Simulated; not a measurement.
Stretching the Mg1–H2 bond in CH4Mg (SMILES [CH3][MgH]) (multiplicity 1 held, fragments rigid). Energies count from the point at 1.704 Å.
Geometry at that point (charge 0, multiplicity 1):
```json
[
 {"atom": "Mg", "x (Å)": "-0.7281", "y (Å)": "-0.3887", "z (Å)": "-0.1075"},
 {"atom": "H", "x (Å)": "-2.2191", "y (Å)": "-1.1847", "z (Å)": "-0.3276"},
 {"atom": "C", "x (Å)": "1.0992", "y (Å)": "0.5868", "z (Å)": "0.1623"},
 {"atom": "H", "x (Å)": "1.5719", "y (Å)": "0.3075", "z (Å)": "1.1086"},
 {"atom": "H", "x (Å)": "0.9807", "y (Å)": "1.6744", "z (Å)": "0.1704"},
 {"atom": "H", "x (Å)": "1.8086", "y (Å)": "0.3464", "z (Å)": "-0.6351"}
]
```

R- and RO- levels are restricted; in cc, def2 and unpolarised 6-31G sets they are followed outwards from rest. Active spaces are followed from a long bond inwards. Curves can end on different states.

Cores are frozen in the correlated methods.

Run with an electronic-structure code (Gaussian orbitals). Each number belongs to the level named beside it.

R-PBE/def2-TZVPPD gives 87.44 kcal/mol for the energy at R = 5.454 Å.

Question: Where do these levels fall relative to PBE: R-r2SCAN/def2-TZVPPD, R-B3LYP/def2-TZVPPD, R-wB97X-V/def2-TZVPPD, R-MP2/def2-TZVPPD, R-CCSD(T)/def2-TZVPPD, SC-NEVPT2 on CASSCF(2,2)/def2-TZVPPD, FIC-MRCISD+Q on CASSCF(2,2)/def2-TZVPPD.

Answer: R-r2SCAN/def2-TZVPPD 7.79; R-B3LYP/def2-TZVPPD 9.63; R-wB97X-V/def2-TZVPPD 33.73; R-MP2/def2-TZVPPD 14.40; R-CCSD(T)/def2-TZVPPD -25.73; SC-NEVPT2 on CASSCF(2,2)/def2-TZVPPD -20.15; FIC-MRCISD+Q on CASSCF(2,2)/def2-TZVPPD -15.75 kcal/mol. 4 of 7 lie above PBE; the widest gap is to R-wB97X-V/def2-TZVPPD. At this length R-CCSD(T) falls below both multireference levels because coupled cluster on a closed-shell reference breaks down as the bond breaks: its value is a failure of the method, not the bond's true energy.

Doubts at one or more of the structures used: a restricted determinant that unrestricted orbitals would lower (R-PBE/def2-TZVPPD, R-r2SCAN/def2-TZVPPD, R-B3LYP/def2-TZVPPD, R-wB97X-V/def2-TZVPPD, R-MP2/def2-TZVPPD, R-CCSD(T)/def2-TZVPPD); other coupled-cluster roots lie near (R-CCSD(T)/def2-TZVPPD); T1 above 0.05 (R-CCSD(T)/def2-TZVPPD).

The program is a quantum-chemistry and plane-wave code.
